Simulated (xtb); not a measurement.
C$_{4}$H$_{9}$NO (SMILES CC(=O)N(C)C), singlet, geometry from GFN2-xTB; GFN2-xTB with ALPB(water) (xtb).

Starting point, a job that works:

The xtb input:
```
$ xtb mol.xyz --gfn 2 --chrg 0 --uhf 0 --alpb water --json

# file mol.xyz
15

C     -1.67732196    -0.50074772    -0.65125544
N     -0.57422778    -0.00792134     0.14175086
C     -0.86869143     0.33280828     1.51208061
C      0.67424499    -0.00386145    -0.38905005
C      1.78455202     0.44966916     0.53412904
O      0.88585823    -0.33651426    -1.53961564
H     -2.44944444     0.26546260    -0.74932265
H     -1.29193779    -0.75297076    -1.63723256
H     -2.11223673    -1.39244003    -0.19336541
H     -0.34513720     1.23939610     1.81400081
H     -0.59346284    -0.47578459     2.19769932
H     -1.93881019     0.51078421     1.60496050
H      2.72960926     0.32720761     0.01256754
H      1.66052237     1.49927813     0.79283406
H      1.79692460    -0.14057928     1.44710246
```

It converges to -20.16413 Eh.

Edit:
```diff
 15
-
```

Q: What does the program do after this edit?

A: The XYZ file lacks its comment line. The program stops before any SCF cycle: `-1- Error: Atom number missmatch in xyz file`.

Edit:
```diff
-$ xtb mol.xyz --gfn 2 --chrg 0 --uhf 0 --alpb water --json
+$ xtb mol.xyz --gfn 2 --chrg 0 --uhf 0 --alpb hexne --json
```

Q: Predict the outcome of the edited job.

A: The solvent name is misspelt. The program stops before any SCF cycle: `-1- solv_model_loadInternalParam: solvent: 'hexne' is not parametrized`.

Edit:
```diff
-$ xtb mol.xyz --gfn 2 --chrg 0 --uhf 0 --alpb water --json
+$ xtb mol.xyz --gfn 2 --chrg 0 --uhf 1 --alpb water --json
```

Q: What does the program do after this edit?

A: --uhf was given the multiplicity, not the number of unpaired electrons. The program accepts it and gives the same energy as the correct input, -20.16413 Eh, so here the slip does no harm.

Edit:
```diff
-$ xtb mol.xyz --gfn 2 --chrg 0 --uhf 0 --alpb water --json
+$ xtb mol.xyz --gfn 2 --chrg 0 --uhf 0 --alpb water --optimise --json
```

Q: Predict the outcome of the edited job.

A: An option is misspelt. The program ignores the option; the run is otherwise unchanged.
